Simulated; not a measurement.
Input (CCSD(T)/aug-cc-pVDZ):

Input:
```yaml
crystal:
  periodic: [false, false, false]
  atoms:
    - {symbol: C, position_ang: [1.57040445, -0.04344652, -0.03036290]}
    - {symbol: C, position_ang: [0.10254150, 0.01244007, 0.02963912]}
    - {symbol: C, position_ang: [-0.99963939, 0.60743053, 0.41802307]}
    - {symbol: C, position_ang: [-1.14161655, -0.63894360, -0.32741303]}
    - {symbol: H, position_ang: [1.92022337, -0.98806657, 0.39556240]}
    - {symbol: H, position_ang: [1.90552433, -0.02517291, -1.07068165]}
    - {symbol: H, position_ang: [2.03366708, 0.78345207, 0.50775717]}
    - {symbol: H, position_ang: [-1.47187100, 1.42186046, 0.93870261]}
    - {symbol: H, position_ang: [-1.57768374, -0.81695595, -1.31065798]}
basis:
  gaussian:
    orbitals: aug-cc-pVDZ
magnetization: {spin_polarized: true, initial_magnetization: 1}
correlation: {method: ccsd_t, electrons: outside_noble_gas}
output: {forces: true}
```

Output:

```
Functional definition: HF
integrals: 0.55 GiB planned
1375 factors; integrals over basis functions are off by at most 7.2e-4 eV
mean field: 0.67 GiB planned
mean field evaluation 1: about -4194.0954 eV, gradient 2.3e1 eV
mean field evaluation 2: about -4194.0986 eV, gradient 2.3e1 eV
mean field evaluation 4: about -4197.4422 eV, gradient 2.8e0 eV
mean field evaluation 8: about -4197.5433 eV, gradient 2.9e-1 eV
mean field evaluation 16: about -4196.9872 eV, gradient 8.6e0 eV
mean field evaluation 32: about -4194.8015 eV, gradient 2.9e0 eV
mean field evaluation 64: about -4193.5460 eV, gradient 1.5e1 eV
mean field evaluation 96: about -4195.2051 eV, gradient 1.7e-1 eV
mean field evaluation 128: about -4195.2042 eV, gradient 1.5e-1 eV
mean field -4197.54902030 eV, -154.2570812951 hartree, gradient 1.4e-6 eV, S^2 0.777003; 3 other end points of the search recorded, 0 dependent functions left out
4 core orbitals not correlated
reference -4197.54902030 eV, -154.2570812951 hartree; 11, 10 occupied and 122, 123 virtual orbitals, 1375 factors
densities: 4.05 GiB planned
second order -14.32874311 eV of doubles, -0.00000000 eV of singles
coupled cluster: 2.27 GiB planned
cycle   1  -14.89952077 eV  change   -5.7e-1 eV  update   8.7e-2
cycle   2  -15.32809026 eV  change   -4.3e-1 eV  update   2.9e-2
cycle   3  -15.41520117 eV  change   -8.7e-2 eV  update   1.5e-2
cycle   4  -15.41663497 eV  change   -1.4e-3 eV  update   7.0e-3
cycle   5  -15.41678225 eV  change   -1.5e-4 eV  update   3.7e-3
cycle   6  -15.41691064 eV  change   -1.3e-4 eV  update   1.9e-3
cycle   7  -15.41712119 eV  change   -2.1e-4 eV  update   1.1e-3
cycle   8  -15.41737326 eV  change   -2.5e-4 eV  update   6.5e-4
cycle   9  -15.41736396 eV  change    9.3e-6 eV  update   3.4e-4
cycle  10  -15.41734174 eV  change    2.2e-5 eV  update   1.5e-4
cycle  11  -15.41742429 eV  change   -8.3e-5 eV  update   5.7e-5
cycle  12  -15.41741191 eV  change    1.2e-5 eV  update   2.5e-5
cycle  13  -15.41742070 eV  change   -8.8e-6 eV  update   1.0e-5
cycle  14  -15.41741561 eV  change    5.1e-6 eV  update   4.1e-6
cycle  15  -15.41741257 eV  change    3.0e-6 eV  update   1.6e-6
cycle  16  -15.41741222 eV  change    3.6e-7 eV  update   6.9e-7
cycle  17  -15.41741202 eV  change    2.0e-7 eV  update   3.4e-7
perturbative correction -0.62508002 eV, -0.0229712672 hartree
the calculation of the forces begins
Total energy: -4213.59151234 eV, -154.8466320036 hartree
Atom 0 at     1.570404    -0.043447    -0.030363 Å, force     0.323498    -0.069210    -0.045614 eV/Å
Atom 1 at     0.102541     0.012440     0.029639 Å, force     1.514182    -0.294160    -0.233552 eV/Å
Atom 2 at    -0.999639     0.607431     0.418023 Å, force    -1.111939     1.159435     0.712012 eV/Å
Atom 3 at    -1.141617    -0.638944    -0.327413 Å, force    -0.706262    -1.141362    -0.264033 eV/Å
Atom 4 at     1.920223    -0.988067     0.395562 Å, force     0.128105    -0.377964     0.193244 eV/Å
Atom 5 at     1.905524    -0.025173    -1.070682 Å, force     0.125344     0.026227    -0.428895 eV/Å
Atom 6 at     2.033667     0.783452     0.507757 Å, force     0.179247     0.366336     0.239074 eV/Å
Atom 7 at    -1.471871     1.421860     0.938703 Å, force    -0.252614     0.402276     0.260610 eV/Å
Atom 8 at    -1.577684    -0.816956    -1.310658 Å, force    -0.199562    -0.071578    -0.432845 eV/Å
Dipole moment:     0.278209     0.249401    -0.009376 e Å
```

It need not be the lowest isomer of its formula.
